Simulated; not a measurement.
An input meant for AlSiOF₂H₃⁺, that is (F)2Al-O-SiH3 with one electron fewer (charge 1, doublet).

```yaml
crystal:
  periodic: [false, false, false]
  atoms:
    - {symbol: Al, position_ang: [1.541695, 0.986403, -0.234738]}
    - {symbol: F, position_ang: [1.893090, 2.264024, 0.745759]}
    - {symbol: F, position_ang: [2.614207, 0.620597, -1.431843]}
    - {symbol: O, position_ang: [0.148310, 0.093328, -0.022211]}
    - {symbol: Si, position_ang: [-1.232831, -0.788409, 0.187301]}
    - {symbol: H, position_ang: [-2.304259, 0.076016, 0.764633]}
    - {symbol: H, position_ang: [-0.964861, -1.925269, 1.117123]}
    - {symbol: H, position_ang: [-1.695352, -1.326690, -1.126023]}
basis:
  gaussian: {orbitals: ANO-RCC-VTZP, fitting: {mean_field: def2-universal-jkfit}, final_grid: {core_spheres: 20, valence_spheres: 16, degree: 47}}
total_charge: 1
magnetization: {spin_polarized: true, initial_magnetization: 1}
hamiltonian: {xc: {name: HF}}
correlation: {method: mp2, frozen_orbitals: {Al: 0}}
scf: {omitted_lower_state_checks: [starts]}
output: {forces: true}
```

```sh
$ dft run in.yaml --threads 4 --pin off --events-out ev --progress --plain --max-ram 3916MiB
```

Output, abridged:

```
Functional definition: HF
Error: "frozen_orbitals" has no count for F
```

(1) What is wrong with this run?

Answers

(1) Frozen orbitals are typed for one element alone, and the program wants a count for each (the count typed has to fit that element's core, too). The input was rejected before any iteration.

Time and hardware: the run behind this (8 atoms in its input) lasted 0.1 s of wall time on 4 threads of Arm Neoverse N1. The host was shared with other jobs. The program was a development build.
